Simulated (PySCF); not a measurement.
Mean harmonic wavenumber (cm⁻¹) of eight boron compounds: PBE-D3(BJ) beside PBE0-D3(BJ), computed with PySCF for isolated molecules in the bases named; differences from unrounded values. The eight are the first of their class met in an unordered collection, after screening for sound electronic states; none was chosen by its value. Each level has its own optimised geometry.

| molecule | basis | PBE0-D3(BJ) |
|---|---|---|
| boron monoxide dimer (B2O2), SMILES O=BB=O | def2-TZVP | 883 |
| C2H7BO3, SMILES C[C@H](O)B(O)O | def2-SVP | 1405 |
| C₄H₈BN, SMILES B1(C)[C@@H](N=C1)C | def2-SVP | 1413 |
| C₂H₉BN₂O, SMILES CCNB(N)O | def2-SVP | 1456 |
| B(F)(NCO)2 (C2BFN2O2), SMILES B(N=C=O)(F)N=C=O | def2-SVP | 866 |
| B(Me)(NCO)2 (C3H3BN2O2), SMILES CB(N=C=O)N=C=O | def2-SVP | 1122 |
| B(Br)(Me)(vinyl) (C3H6BBr), SMILES C=CB(C)Br | def2-SVP | 1368 |
| C2H6BFO2, SMILES COB(O)CF | def2-SVP | 1360 |

Task: Estimate the PBE-D3(BJ) values and say how PBE-D3(BJ) differs from PBE0-D3(BJ) over the set. (An estimate is asked for; the answer gives what the named calculation found.)

Result: 
```json
[
 {"molecule": "boron monoxide dimer (B2O2), SMILES O=BB=O", "PBE-D3(BJ)": "847", "difference": "-35"},
 {"molecule": "C2H7BO3, SMILES C[C@H](O)B(O)O", "PBE-D3(BJ)": "1353", "difference": "-52"},
 {"molecule": "C₄H₈BN, SMILES B1(C)[C@@H](N=C1)C", "PBE-D3(BJ)": "1365", "difference": "-48"},
 {"molecule": "C₂H₉BN₂O, SMILES CCNB(N)O", "PBE-D3(BJ)": "1407", "difference": "-49"},
 {"molecule": "B(F)(NCO)2 (C2BFN2O2), SMILES B(N=C=O)(F)N=C=O", "PBE-D3(BJ)": "829", "difference": "-37"},
 {"molecule": "B(Me)(NCO)2 (C3H3BN2O2), SMILES CB(N=C=O)N=C=O", "PBE-D3(BJ)": "1081", "difference": "-41"},
 {"molecule": "B(Br)(Me)(vinyl) (C3H6BBr), SMILES C=CB(C)Br", "PBE-D3(BJ)": "1324", "difference": "-43"},
 {"molecule": "C2H6BFO2, SMILES COB(O)CF", "PBE-D3(BJ)": "1310", "difference": "-50"}
]
```
PBE-D3(BJ) lies below PBE0-D3(BJ) in 8 and above it in 0 of the eight; the mean signed difference is -44 and the largest -52 cm⁻¹.
